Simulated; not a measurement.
Results of a calculation; reference values are marked as such.
The table gives one normalised radial function P(r) = r R(r) (large component) of Fm+ in [Xe] 4f14 5d10 5f12 6s1.5 6p6 7s1 7p0.5 (r in bohr). Code: a radial shooting solver on a logarithmic mesh with Libxc functionals. Model: Dirac Kohn-Sham, Wu-Cohen GGA, spin-unpolarised, spherical densities, finite nucleus; open shells fill j = l - 1/2 first; Fermi nuclear charge, rms radius 5.89 fm (estimated from 0.836 A^(1/3) + 0.57 fm).

r	P
0.0009565	0.0015
0.001558	0.0036
0.002518	0.0084
0.004102	0.0192
0.006682	0.0416
0.01089	0.0823
0.01759	0.1375
0.02866	0.1694
0.04669	0.0799
0.07545	-0.1506
0.1229	-0.1850
0.2002	0.2333
0.3262	0.1211
0.5271	-0.4686
0.8588	0.1922
1.399	0.9087
2.261	0.5562
3.683	0.1095
6	0.0050
9.774	0.0000

Which n and l does it have? It may be an empty orbital.

Answer. n = 6, l = 1: the number of nodes gives n - l - 1 = 4, the rise at small r points to l (this Dirac orbital starts outside the nucleus as r^gamma with gamma = sqrt((l + 1)^2 - (Z/c)^2) = 1.86; the j = 3/2 orbital of l + 1 starts with the same power, but with a smaller coefficient, and then steepens), and the extent must fit the shell. The curve is that of 6p3/2; the two j differ most near the nucleus, where j = l - 1/2 has the larger amplitude, and in heavy atoms j = l - 1/2 is also the more compact. 6p3/2: eigenvalue -31.218 eV, 4 radial nodes at r = 0.0561, 0.157, 0.355, 0.788 bohr, <r> = 1.67 bohr, 90 % of the charge inside 2.42 bohr.

Run time: the run behind this took 0.31 s on one thread (processor not recorded).
